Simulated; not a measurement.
Ag I, configuration [Kr] 4d10 5s0.75 5p0.25 (fractional occupations, a model configuration).

All-electron calculation, scalar-relativistic Kohn-Sham, SOGGA, spin-polarised, spherical densities, finite nucleus; open shells are filled with parallel spins first (spin-orbit coupling, left out, can overturn this in heavy ions); Fermi nuclear charge, rms radius 4.5454 fm. Program: a radial shooting solver on a logarithmic mesh with Libxc functionals.

Energy parts (Ry):
| part | energy |
|---|---|
| total | -10626.03496 |
| kinetic | 11038.44566 |
| electron-nucleus | -25690.10912 |
| Hartree | 4317.95356 |
| exchange-correlation | -292.32507 |

Orbitals (lengths in bohr, moments of r in powers of bohr):
orbital  occ.  eigenvalue (Ry)     <r^2>
1s up       1        -1860.634  0.001309
1s down     1        -1860.632  0.001309
2s down     1        -273.9867   0.02148
2s up       1        -273.9862   0.02148
2p down     3        -245.8159   0.01692
2p up       3        -245.8157   0.01692
3s up       1        -50.23336    0.1556
3s down     1        -50.23286    0.1556
3p up       3        -40.97951    0.1571
3p down     3        -40.97905    0.1571
3d up       5        -26.37081    0.1426
3d down     5        -26.37076    0.1426
4s down     1         -7.00868    0.9433
4s up       1         -7.00752    0.9439
4p down     3         -4.33037     1.149
4p up       3         -4.33031     1.152
4d up       5         -0.58329     2.532
4d down     5         -0.56975     2.436
5s up    0.75         -0.36884     11.20
5s down     0         -0.30721     11.13
5p up    0.25         -0.08433     32.09

The highest occupied level is 5p up at -1.147 eV. The configuration is held as typed, so some empty levels lie below it. The density falls to 0.001 e/bohr^3 at r = 4.26 bohr. The electron density at the nucleus is 1.491e+05 e/bohr^3 (large components only).

Time and hardware: the run behind this took 0.25 s of wall time on one thread (processor not recorded).
